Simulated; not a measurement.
# Molecular dynamics of BrFGeH4

Input:

```yaml
crystal:
  periodic: [false, false, false]
  atoms:
    - { symbol: Ge, position_ang: [-0.192021, 0.095171, -0.066993] }
    - { symbol: H, position_ang: [0.102912, -0.651402, 1.50859] }
    - { symbol: H, position_ang: [1.290239, 0.502114, -0.09136] }
    - { symbol: F, position_ang: [-0.874092, 1.538914, -0.756277] }
    - { symbol: H, position_ang: [-0.672431, -1.146436, -0.805238] }
    - { symbol: Br, position_ang: [-2.424123, 0.213767, 1.595969] }
    - { symbol: H, position_ang: [-0.813083, -0.434729, 1.767108] }
basis:
  gaussian: { orbitals: def2-mTZVP }
hamiltonian:
  xc: pbe0
md:
  timestep: 0.5
  n_steps: 200
  ensemble: nve
  temperature: 100.0
  initial_velocities: maxwell_boltzmann
  seed: 3794
```

Run as:

```bash
$ dft run input.yaml --threads 2 --pin off --max-ram 3072MiB --backend cpu --events-out ev --progress --plain --runs-dir out
```

It starts at the highest image of a converged band. Of that band: Neighbouring images differ by up to 1.3 eV, so the band resolves the path poorly. A vibrational analysis at the climbing image gives one clearly imaginary mode, 1059i cm⁻¹: a first-order saddle point.

Output, in part (one step line in 7, the closing report, with atoms numbered from 0):

```
md step     0: t =     0.00 fs  T =   100.0 K  F+E_penalty+E_count = -129328.50695621 eV  E_kin = 0.064630 eV  conserved = -129328.44232621 eV  (25 SCF iters)
md step     7: t =     3.50 fs  T =    80.2 K  F+E_penalty+E_count = -129328.49406071 eV  E_kin = 0.051826 eV  conserved = -129328.44223494 eV  (24 SCF iters)
md step    14: t =     7.00 fs  T =    90.7 K  F+E_penalty+E_count = -129328.50085089 eV  E_kin = 0.058621 eV  conserved = -129328.44222980 eV  (25 SCF iters)
md step    21: t =    10.50 fs  T =   178.9 K  F+E_penalty+E_count = -129328.55767856 eV  E_kin = 0.115607 eV  conserved = -129328.44207110 eV  (25 SCF iters)
md step    28: t =    14.00 fs  T =   472.6 K  F+E_penalty+E_count = -129328.74774836 eV  E_kin = 0.305460 eV  conserved = -129328.44228843 eV  (30 SCF iters)
md step    35: t =    17.50 fs  T =   948.6 K  F+E_penalty+E_count = -129329.05552478 eV  E_kin = 0.613050 eV  conserved = -129328.44247470 eV  (31 SCF iters)
md step    42: t =    21.00 fs  T =  1474.3 K  F+E_penalty+E_count = -129329.39530818 eV  E_kin = 0.952866 eV  conserved = -129328.44244264 eV  (28 SCF iters)
md step    49: t =    24.50 fs  T =  1904.0 K  F+E_penalty+E_count = -129329.67283054 eV  E_kin = 1.230529 eV  conserved = -129328.44230127 eV  (24 SCF iters)
md step    56: t =    28.00 fs  T =  2246.1 K  F+E_penalty+E_count = -129329.89387711 eV  E_kin = 1.451644 eV  conserved = -129328.44223296 eV  (25 SCF iters)
md step    63: t =    31.50 fs  T =  2522.8 K  F+E_penalty+E_count = -129330.07269160 eV  E_kin = 1.630501 eV  conserved = -129328.44219090 eV  (24 SCF iters)
md step    70: t =    35.00 fs  T =  2756.2 K  F+E_penalty+E_count = -129330.22356151 eV  E_kin = 1.781307 eV  conserved = -129328.44225493 eV  (24 SCF iters)
md step    77: t =    38.50 fs  T =  2959.5 K  F+E_penalty+E_count = -129330.35507159 eV  E_kin = 1.912699 eV  conserved = -129328.44237299 eV  (24 SCF iters)
md step    84: t =    42.00 fs  T =  3138.6 K  F+E_penalty+E_count = -129330.47088854 eV  E_kin = 2.028489 eV  conserved = -129328.44240002 eV  (24 SCF iters)
md step    91: t =    45.50 fs  T =  3319.1 K  F+E_penalty+E_count = -129330.58770081 eV  E_kin = 2.145114 eV  conserved = -129328.44258661 eV  (24 SCF iters)
md step    98: t =    49.00 fs  T =  3475.0 K  F+E_penalty+E_count = -129330.68849871 eV  E_kin = 2.245888 eV  conserved = -129328.44261040 eV  (24 SCF iters)
md step   105: t =    52.50 fs  T =  3581.2 K  F+E_penalty+E_count = -129330.75726131 eV  E_kin = 2.314525 eV  conserved = -129328.44273628 eV  (28 SCF iters)
md step   112: t =    56.00 fs  T =  3543.4 K  F+E_penalty+E_count = -129330.73286266 eV  E_kin = 2.290099 eV  conserved = -129328.44276330 eV  (24 SCF iters)
md step   119: t =    59.50 fs  T =  3320.4 K  F+E_penalty+E_count = -129330.58868646 eV  E_kin = 2.146006 eV  conserved = -129328.44268036 eV  (23 SCF iters)
md step   126: t =    63.00 fs  T =  2896.8 K  F+E_penalty+E_count = -129330.31471692 eV  E_kin = 1.872193 eV  conserved = -129328.44252425 eV  (24 SCF iters)
md step   133: t =    66.50 fs  T =  2402.2 K  F+E_penalty+E_count = -129329.99476040 eV  E_kin = 1.552544 eV  conserved = -129328.44221610 eV  (24 SCF iters)
md step   140: t =    70.00 fs  T =  2062.6 K  F+E_penalty+E_count = -129329.77497345 eV  E_kin = 1.333038 eV  conserved = -129328.44193513 eV  (22 SCF iters)
md step   147: t =    73.50 fs  T =  2090.1 K  F+E_penalty+E_count = -129329.79281017 eV  E_kin = 1.350850 eV  conserved = -129328.44196034 eV  (23 SCF iters)
md step   154: t =    77.00 fs  T =  2450.9 K  F+E_penalty+E_count = -129330.02618098 eV  E_kin = 1.584036 eV  conserved = -129328.44214451 eV  (23 SCF iters)
md step   161: t =    80.50 fs  T =  2908.1 K  F+E_penalty+E_count = -129330.32196253 eV  E_kin = 1.879527 eV  conserved = -129328.44243584 eV  (24 SCF iters)
md step   168: t =    84.00 fs  T =  3219.0 K  F+E_penalty+E_count = -129330.52300465 eV  E_kin = 2.080433 eV  conserved = -129328.44257165 eV  (23 SCF iters)
md step   175: t =    87.50 fs  T =  3326.2 K  F+E_penalty+E_count = -129330.59221963 eV  E_kin = 2.149697 eV  conserved = -129328.44252296 eV  (24 SCF iters)
md step   182: t =    91.00 fs  T =  3321.0 K  F+E_penalty+E_count = -129330.58895653 eV  E_kin = 2.146349 eV  conserved = -129328.44260759 eV  (24 SCF iters)
md step   189: t =    94.50 fs  T =  3279.9 K  F+E_penalty+E_count = -129330.56237301 eV  E_kin = 2.119816 eV  conserved = -129328.44255690 eV  (22 SCF iters)
md step   196: t =    98.00 fs  T =  3246.5 K  F+E_penalty+E_count = -129330.54086235 eV  E_kin = 2.098184 eV  conserved = -129328.44267836 eV  (24 SCF iters)
md step   200: t =   100.00 fs  T =  3182.6 K  F+E_penalty+E_count = -129330.49912072 eV  E_kin = 2.056924 eV  conserved = -129328.44219714 eV  (27 SCF iters)
Total energy: -129330.49916057 eV, -4752.8081807899 hartree
Atom 0 at    -0.468752     0.313118    -0.009448 Å, force    -0.937739    -0.448488     0.380110 eV/Å
Atom 1 at     5.079204    -6.340909     5.314778 Å, force     0.581775     0.281783    -0.630521 eV/Å
Atom 2 at     0.601397     0.636810     1.027397 Å, force     0.205728     0.213295    -0.207467 eV/Å
Atom 3 at    -0.528656     1.493355    -1.307554 Å, force    -0.213261    -0.117236     0.793856 eV/Å
Atom 4 at    -0.309423    -0.976519    -0.857920 Å, force    -0.204254     0.171183     0.429786 eV/Å
Atom 5 at    -2.381859     0.171770     1.562168 Å, force     1.149513     0.181238    -1.396260 eV/Å
Atom 6 at     4.614943    -6.565973     5.818176 Å, force    -0.581762    -0.281775     0.630495 eV/Å
Dipole moment:     0.395504    -0.262429     0.038693 e Å
```

The run went to its last step. The conserved energy stayed within 0.077 meV per atom of its start (net change 0.018 meV per atom), so the integration is sound. The kinetic energy rose, since the run started high on the potential surface and went downhill. It ends in pieces (BrFGeH2 + H2), so much of that is their flight and rotation, not heat. A run of 0.1 ps of so small a system gives no equilibrium averages. The orbitals stay closed-shell, which can raise the energy where a bond breaks towards radicals; this wasn't checked here.

Between its relaxed ends the band would form Ge1–Br6, H2–H7 and break Ge1–H2, Br6–H7. These pairs go: Ge1–Br6 2.79 → 2.48 Å, H2–H7 0.98 → 0.72 Å, Ge1–H2 1.77 → 10.17 Å, Br6–H7 1.75 → 10.61 Å. In the last frame they stand as after the step (other bonds may differ from the relaxed reactants and products). It ends as BrFGeH2 + H2. Pairs count as bonded within 1.25 times the sum of covalent radii (0.12 Å more for H–H).

Last frame:

```xyz
7
Properties=species:S:1:pos:R:3
Ge -0.469 0.313 -0.009
H 5.079 -6.341 5.315
H 0.601 0.637 1.027
F -0.529 1.493 -1.308
H -0.309 -0.977 -0.858
Br -2.382 0.172 1.562
H 4.615 -6.566 5.818
```

Run time: 6.9 min on 2 threads of Intel(R) Xeon(R) Platinum 8375C CPU @ 2.90GHz (Ice Lake), with other jobs on the host, peak memory 0.26 GiB.
